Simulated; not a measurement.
## A basis-limit estimate, worked out

An elementary step of CH9BOSi, closed shell (SiH₄O ([OH][SiH3]) + CH₅B ([BH2][CH3]) → BSiH₅O ([BH2][O][SiH3]) + CH₄; bonds formed: C2–H5; dative contacts that become bonds: B1–O6; bonds broken: B1–C2, H5–O6). “Start” is the structure reached by relaxing down from the saddle towards the reactants; PBE0-D4/def2-TZVP structures. The saddle:

```tsv
atom	x (Å)	y (Å)	z (Å)
B1	-0.3037	-0.6777	0.6920
C2	-0.9279	0.8594	1.2528
H3	-1.0907	-1.1396	-0.0926
H4	0.0077	-1.3335	1.6432
H5	0.2045	0.6340	0.4746
O6	0.9913	-0.1333	-0.0584
Si7	1.1272	-0.3374	-1.7008
H8	-1.7711	0.3443	1.7189
H9	-1.3596	1.5746	0.5474
H10	-0.4002	1.3856	2.0513
H11	2.4054	0.2843	-2.1232
H12	-0.0068	0.3268	-2.3961
H13	1.1239	-1.7876	-2.0091
```

Computed with an electronic-structure code (basis: def2-TZVPP and def2-QZVPP); correlated methods freeze the cores.

Energies in eV:

| quantity | saddle | start |
| --- | --- | --- |
| Hartree–Fock, triple zeta (X = 3) | -11744.90374 | -11746.49280 |
| Hartree–Fock, quadruple zeta (X = 4) | -11745.35697 | -11746.94327 |
| MP2 correlation, X = 3 | -19.14583 | -18.62542 |
| MP2 correlation, X = 4 | -20.44096 | -19.91764 |
| CCSD(T) correlation, X = 3 | -21.17214 | -20.74584 |

(1) Work out the barrier at the basis limit: extrapolate Hartree–Fock as E(X) = E∞ + A exp(−7.88 √X) and the MP2 correlation as E(X) = E∞ + B X^−2.97 (the exponents that Neese and Valeev fitted for def2-TZVPP and QZVPP), then add CCSD(T) − MP2 in triple zeta.

No T1 diagnostic of these runs exceeds 0.012.

## Answers

(1) Each step is linear, so take the differences first (saddle − start): Hartree–Fock 1.58906 (X = 3) and 1.58630 (X = 4); MP2 correlation -0.52041 and -0.52332; CCSD(T) correlation -0.42630.
Two points give E∞ = E(4) + w [E(4) − E(3)], with w = 1/(exp(7.88 (2 − √3)) − 1) = 0.1377 for Hartree–Fock and w = 1/((4/3)^2.97 − 1) = 0.7407 for the correlation.
Hartree–Fock: 1.58630 + 0.1377 × (-0.00276) = 1.5859 eV.
MP2 correlation: -0.52332 + 0.7407 × (-0.00291) = -0.5255 eV.
CCSD(T) − MP2: -0.42630 − (-0.52041) = 0.0941 eV.
Sum: 1.5859 + (-0.5255) + 0.0941 = 1.1545 eV, or 26.62 kcal/mol. Plain CCSD(T) in triple zeta gives 1.1628 eV, so the larger basis shifts the result by -0.0083 eV.

The step is the kind of ligand exchange by which a precursor binds to a hydroxyl group, or is hydrolysed, in atomic layer deposition of oxides.

Labels in which every atom is bracketed show which atoms are joined, not bond orders.

For scale, one of the runs: CCSD(T)/def2-TZVPP, 261 basis functions, launched by `dft run in.yaml --threads 4 --pin off --events-out ev --progress --plain --max-ram 9574MiB`. Hardware: 4 CPU threads of an Arm Neoverse N1, shared host. Wall time 3.3 min; peak host memory 6.2 GiB.
